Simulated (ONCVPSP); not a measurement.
# Which change was made? (Po, ONCV)

```
Element                 : Po (Z = 84)
Generator               : ONCVPSP 4.0.1
Type                    : optimised norm-conserving Vanderbilt (ONCV)
Functional              : PBE
Relativity              : scalar-relativistic
Frozen core             : [Xe] 4f14
Valence charge          : 16
Reference configuration : 5d10 6s2 6p3 (charge +1)
Partial waves           : 6s: rc 1.85 bohr, ncon 4, nbas 8, qcut 3.4 1/bohr, 1 projector; 6p: rc 2.00 bohr, ncon 4, nbas 7, qcut 3.5 1/bohr, 1 projector; 5d: rc 1.80 bohr, ncon 4, nbas 9, qcut 8.8 1/bohr, 2 projectors, debl 1.6 Ha
Local potential         : polynomial inside 1.30 bohr (lpopt 5, dvloc0 3 Ha)
Core correction         : Teter function, fcfact 2, rcfact 1.5
```

Cutoffs, loose and tight: the cutoffs (Ha) at which the residual kinetic energy of the hardest occupied pseudo-wave falls to 1 and 0.1 mHa per electron. They do not see the model core or the augmentation charge, which bear on the density cutoff. Test errors are all-electron minus pseudo excitation energies from the reference, over the configurations 5d10 6s2 6p4; 5d10 6s2 6p2; 5d10 6s2 6p1; 5d10 6s0 6p6; variants that change the core or the reference have their own tests. The largest error is taken over the tests solved by every variant that gives reliable tests at all, those not shown here included: 5d10 6s0 6p6; 5d10 6s2 6p2; 5d10 6s2 6p4.

The base gives: outcome: generated; cutoff, loose: 27 Ha; cutoff, tight: 46 Ha; bound ghosts: s, p; GHOST(+) flags above zero: none; largest test error (meV): -38.

(1) After one change the result is: outcome: generated; cutoff, loose: 83 Ha; cutoff, tight: 99 Ha; bound ghosts: s, p; GHOST(+) flags above zero: none; largest test error (meV): -57. Which change was it?
A. s: qcut 2.2; p: qcut 2.2; d: qcut 5.6
B. s: qcut 4.9; p: qcut 5; d: qcut 12.7
C. s: qcut 3.1; p: qcut 3.2; d: qcut 8

Results:

(1) A. The others give: s: qcut 4.9; p: qcut 5; d: qcut 12.7 → outcome: failed: ERROR pspot: first pseudo wave function has node, program will stop | s: qcut 3.1; p: qcut 3.2; d: qcut 8 → outcome: generated; cutoff, loose: 37 Ha; cutoff, tight: 49 Ha; bound ghosts: s, p; GHOST(+) flags above zero: none; largest test error (meV): -41.

Run times: 4 timed runs behind this (1 unconverged or failed) lasted 0.28 to 4.5 s of wall time each, on one thread (processor not recorded).
